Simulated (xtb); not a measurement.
C6H14B, charge +1, singlet, at the geometry of the source list (a state made from the parent by changing its charge); GFN0-xTB (xtb 6.7.1).

The xtb input:
```
$ xtb mol.xyz --gfn 0 --chrg 1 --opt --json

# file mol.xyz
21

C     -1.15650000     1.72740000     0.33810000
C     -1.16410000     1.34330000    -0.96890000
B      0.07770000     0.20820000    -0.11650000
C     -0.43050000    -1.16540000     0.36340000
C     -1.90980000    -1.55100000     0.26410000
C      1.54000000     0.64170000    -0.36040000
C      2.63050000    -0.28080000     0.20100000
H     -0.56190000     2.56210000     0.68120000
H     -1.83810000     1.30390000     1.06240000
H     -0.62500000     1.91100000    -1.71430000
H     -1.90660000     0.65070000    -1.34340000
H      0.16300000    -1.96140000    -0.10250000
H     -0.13240000    -1.24440000     1.42240000
H     -2.21090000    -1.64960000    -0.77680000
H     -2.07500000    -2.51360000     0.74140000
H     -2.56120000    -0.82790000     0.74810000
H      1.70730000     0.70570000    -1.44610000
H      1.73500000     1.66410000    -0.01920000
H      3.61380000     0.11140000    -0.03870000
H      2.54880000    -0.35590000     1.27990000
H      2.55560000    -1.27930000    -0.21540000
```

Task: Write the output that xtb gives for this input, abridged.

Result: 
```
   ID    Z sym.   atoms
    1    6 C      1, 2, 4-7
    2    5 B      3
    3    1 H      8-21

           -------------------------------------------------
          |                Calculation Setup                |
           -------------------------------------------------

molecular fragmentation (1/2 indicates fragments):
111112211111111122222
# atoms in fragment 1/2:    14     7
 fragment masses (1/2) :       67.93       29.06
CMA distance (Bohr)    :   5.923
constraining FC (au)   :  0.0500

           -------------------------------------------------
          |                 G F N 0 - x T B                 |
           -------------------------------------------------

          ...................................................
          :                      SETUP                      :
          :.................................................:
          :  # basis functions                  56          :
          :  # atomic orbitals                  56          :
          :  # shells                           42          :
          :  # electrons                        40          :
          :  electronic temp.          300.0000000     K    :
          :  accuracy                    1.0000000          :
          :  -> integral cutoff          0.2500000E+02      :
          :  -> integral neglect         0.1000000E-07      :
          ...................................................

         :::::::::::::::::::::::::::::::::::::::::::::::::::::
         ::                     SUMMARY                     ::
         :::::::::::::::::::::::::::::::::::::::::::::::::::::
         :: total energy             -20.092635807877 Eh    ::
         :: gradient norm              0.048700762634 Eh/a0 ::
         :: HOMO-LUMO gap              3.546442142886 eV    ::
         ::.................................................::
         :: H0 energy                -21.729812468375 Eh    ::
         :: repulsion energy           0.369733914771 Eh    ::
         :: electrostat energy         1.302680110344 Eh    ::
         :: -> Gsolv                   0.000000000000 Eh    ::
         ::    -> Gsasa                0.000000000000 Eh    ::
         ::    -> Gshift               0.000000000000 Eh    ::
         :: dispersion energy         -0.006013383699 Eh    ::
         :: short-range corr.         -0.029223980919 Eh    ::
         :: add. restraining           0.000000000000 Eh    ::
[...]
 * total energy  :   -20.1065775 Eh     change       -0.4425892E-03 Eh
 * total energy  :   -20.1074559 Eh     change       -0.8783577E-03 Eh
 * total energy  :   -20.1086915 Eh     change       -0.1235624E-02 Eh
 * total energy  :   -20.0767770 Eh     change        0.3191448E-01 Eh
 * total energy  :   -20.1098408 Eh     change       -0.3306376E-01 Eh
 * total energy  :   -20.1102960 Eh     change       -0.4552305E-03 Eh
 * total energy  :   -20.1103701 Eh     change       -0.7405963E-04 Eh
 * total energy  :   -20.1103943 Eh     change       -0.2427326E-04 Eh
 * total energy  :   -20.1104093 Eh     change       -0.1501333E-04 Eh
 * total energy  :   -20.1104198 Eh     change       -0.1047828E-04 Eh
 * total energy  :   -20.1104249 Eh     change       -0.5103268E-05 Eh
 * total energy  :   -20.1104282 Eh     change       -0.3221457E-05 Eh
   *** GEOMETRY OPTIMIZATION CONVERGED AFTER 18 ITERATIONS ***
         :: total energy             -20.110428152864 Eh    ::
[...]
 Mol. C8AA /au·bohr⁸  :      72217.618210
 Mol. α(0) /au        :         83.017841

Wiberg/Mayer (AO) data.
largest (>0.10) Wiberg bond orders for each atom

 ---------------------------------------------------------------------------
     #   Z sym  total        # sym  WBO       # sym  WBO       # sym  WBO
 ---------------------------------------------------------------------------
     1   6 C    3.804 --     2 C    1.591     8 H    0.982     9 H    0.981
                             3 B    0.198
     2   6 C    3.990 --     1 C    1.591    10 H    0.966    11 H    0.952
                             3 B    0.480
     3   5 B    2.706 --     4 C    0.955     6 C    0.948     2 C    0.480
                             1 C    0.198
     4   6 C    3.915 --     5 C    1.022    12 H    0.966    13 H    0.960
                             3 B    0.955
     5   6 C    3.980 --     4 C    1.022    15 H    0.982    14 H    0.981
                            16 H    0.981
     6   6 C    3.918 --     7 C    1.017    18 H    0.969    17 H    0.965
                             3 B    0.948
     7   6 C    3.980 --     6 C    1.017    20 H    0.983    19 H    0.983
                            21 H    0.982
     8   1 H    0.988 --     1 C    0.982
     9   1 H    0.986 --     1 C    0.981
    10   1 H    0.982 --     2 C    0.966
    11   1 H    0.978 --     2 C    0.952
    12   1 H    0.984 --     4 C    0.966
    13   1 H    0.985 --     4 C    0.960
    14   1 H    0.981 --     5 C    0.981
    15   1 H    0.984 --     5 C    0.982
    16   1 H    0.977 --     5 C    0.981
    17   1 H    0.985 --     6 C    0.965
    18   1 H    0.983 --     6 C    0.969
    19   1 H    0.982 --     7 C    0.983
    20   1 H    0.982 --     7 C    0.983
    21   1 H    0.980 --     7 C    0.982
 ---------------------------------------------------------------------------

Topologies differ in total number of bonds
Writing topology from bond orders to xtbtopo.mol

 dipole moment from electron density (au)
     X       Y       Z
  -1.3968   2.0565  -0.1128  total (Debye):    6.325

optimized geometry written to: xtbopt.xyz

           -------------------------------------------------
          | TOTAL ENERGY              -20.110428152864 Eh   |
          | GRADIENT NORM               0.000398649803 Eh/α |
          | HOMO-LUMO GAP               3.145927898577 eV   |
           -------------------------------------------------

normal termination of xtb
```
